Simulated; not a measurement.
Total energies of (Me)3Hf-S-SiH3 (C₃H₁₂HfSSi) from the program at PBE0-D4/def2-TZVP, gas phase (1 Eh = 27.2114 eV = 2625.5 kJ/mol). The reference geometry is relaxed at B3LYP-D4/def2-SVP.

```tsv
state	geometry	energy (Eh)
charge 0 singlet	reference	-856.96533
charge 1 doublet	reference	-856.63294
charge 1 doublet	relaxed at B3LYP-D4/def2-SVP	-856.64465
free Hf atom (triplet)	–	-47.84253
free C atom (triplet)	–	-37.80537
free S atom (triplet)	–	-397.97371
free Si atom (triplet)	–	-289.24943
free H atom (doublet)	–	-0.50104
```

In the def2 sets Hf takes a core potential; there is no spin–orbit coupling.

Problem. Work out the vertical ionisation energy to the doublet.

Solution. E(charge 1 doublet) − E(charge 0 singlet) = -856.63294 − (-856.96533) = 0.33239 Eh = 9.04 eV. For comparison, −ε of the highest occupied level is 7.41 eV at this level, 1.63 eV less.

Problem. How much does the charge 1 doublet relax, and what is the adiabatic ionisation energy?

Solution. Relaxation: -856.63294 − (-856.64465) = 0.01171 Eh = 0.32 eV. Adiabatic ionisation energy: 0.32068 Eh = 8.73 eV, without zero-point energy. 

Problem. What is the binding energy per atom against free atoms?

Solution. Atoms: 1 × (-47.84253) + 3 × (-37.80537) + 1 × (-397.97371) + 1 × (-289.24943) + 12 × (-0.50104) = -854.49426 Eh. Binding: -854.49426 − (-856.96533) = 2.47107 Eh = 67.24 eV, or 3.74 eV for each of 18 atoms (no zero-point energy, no counterpoise term).

Cost: 3 timed runs behind this (PBE0-D4/def2-TZVP single point; inputs of 18 atoms) took 10 to 73 s of wall time each, on 4 threads of Arm Neoverse V2. Launch command: `dft run in.yaml --threads 4 --pin off --events-out ev --progress --plain --max-ram 4787MiB`. The hosts were shared, so the times are rough. The program was a development build.
